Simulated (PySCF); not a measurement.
C$_{7}$H$_{4}$F$_{3}$OP: full NMR table

```yaml
Formula: C7H4F3OP
SMILES: C#Cc1pc(C(F)(F)F)oc1C
Point_group_of_the_computed_structure: C1
Carbon_signals: 7
Proton_signals: 2
```

Numbering as in the mapped SMILES `[CH:1]#[C:2][c:3]1[p:4][c:5]([C:6]([F:7])([F:8])[F:9])[o:10][c:11]1[CH3:12]` (H(Xn): hydrogen on atom n).

PySCF 2.14 calculation with NMR shieldings at PBE0/pcSseg-1/GIAO and geometry from GFN2-xTB; no relativistic terms, single conformer, fast rotation and ring inversion assumed for equivalent nuclei, isolated molecule.

References, each an isolated molecule treated in the same way: TMS for 1H and 13C; 19F against CFCl3; H3PO4 for 31P; 17O vs H2O.

| carbon | δC, type | δH (multiplicity) | HMBC from (2–3 bonds) | span of the C tensor (ppm) |
| --- | --- | --- | --- | --- |
| C1 | 98.1, CH | 3.44 (s) | – | 162 |
| C2 | 80.2, C | – | H(C1) | 295 |
| C3 | 128.8, C | – | H(C1), H(C12) | 174 |
| C5 | 189.4, C | – | – | 228 |
| C6 | 130.6, C | – | – | 17 |
| C11 | 173.4, C | – | H(C12) | 176 |
| C12 | 17.3, CH3 | 2.80 (s) | – | 35 |

Other nuclei:
```csv
atoms,nucleus,environment,δ (ppm),σ (ppm)
F7/F8/F9,19F,fluorine of a CF3 group,-66.6,237.5
P4,31P,"phosphorus bonded to 2 C, in a 5-membered ring",184.0,134.4
O10,17O,aromatic ring oxygen,360.7,-24.6
```

- δC 189.4, 173.4: substituted aromatic carbon next to the ring oxygen.
- δC 130.6: CF3 carbon; 3 electronegative neighbours deshield it.
- δC 128.8: substituted aromatic carbon.
- δC 98.1: terminal alkyne carbon; the triple bond shields along its axis, which puts it between sp3 and sp2 carbons.
- δC 80.2: alkyne carbon; sp carbons lie upfield of alkene carbons because the cylindrical π system leaves one tensor component strongly shielded.

Splittings by 19F and 31P in the carbon and heteronuclear signals aren't shown, as no couplings were computed. Shifts are as computed. Against solution values, carbons near 30 ppm lie about +3 ppm off and those near 130 ppm about +5 ppm. Of 1211 compounds with measured shifts, 218 miss one by over three times the rms of a fit or turn the order of signals round; such compounds aren't used in these exercises. Unscaled 19F shifts against computed CFCl3 carry errors that often reach 10 to 50 ppm. Unscaled 17O shifts of doubly bonded oxygen tend to come out too high, by tens of ppm or more. Experimental scales use liquid or dissolved standards, which lie at an offset from isolated H2O (liquid H2O: subtract about 36 ppm) and H3PO4. No couplings were computed; multiplicities are counted from neighbouring protons, with m where these are inequivalent, close in shift, in a saturated or five-membered ring or joined by F or P, and br s for small geminal =CH2 splittings.

Cost: the PBE0/pcSseg-1 NMR shielding run behind this (16 atoms in its input) took 63 s (wall time) on one thread of Arm Neoverse V1, with a peak memory of 1.1 GiB. The host was shared, so the time is rough.
